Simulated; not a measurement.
Results of a calculation; reference values are marked as such.
Ra, 88 electrons, occupied as [Rn] 7s2.

Level of theory: non-relativistic Kohn-Sham, exchange-only B88, spin-polarised, spherical densities, point nucleus; relativity is left out, which matters for an element this heavy (a radial shooting solver on a logarithmic mesh with Libxc functionals).

Energy parts (hartree):
total: -23094.3444
kinetic: 23094.3444
electron-nucleus: -54830.7651
Hartree: 9043.4307
exchange: -401.3545

Orbitals (lengths in bohr, moments of r in powers of bohr; <r^-3> diverges for s and p1/2; r(90%) holds 90 % of the orbital's charge):
orbital  occ.  eigenvalue (hartree)  <r^-3>  r(90%)
1s          2             -3365.071       -  0.0305
2s          2             -577.3846       -   0.110
2p          6             -557.6634   24480  0.0980
3s          2             -142.6553       -   0.262
3p          6             -133.1094    5480   0.254
3d         10             -115.2733   991.4   0.229
4s          2             -34.51972       -   0.553
4p          6             -30.19781    1376   0.560
4d         10             -22.16600   226.2   0.573
4f         14             -11.12177   55.90   0.592
5s          2              -7.09963       -    1.16
5p          6              -5.50443   303.4    1.23
5d         10              -2.77406   39.57    1.44
6s          2              -1.00995       -    2.68
6p          6              -0.59616   44.42    3.12
7s          2              -0.08920       -    7.86

The highest occupied level is 7s at -2.427 eV. The electron density at the nucleus is 4.911e+05 e/bohr^3.

Timing: the calculation behind this needed 0.27 s on one thread (processor not recorded).
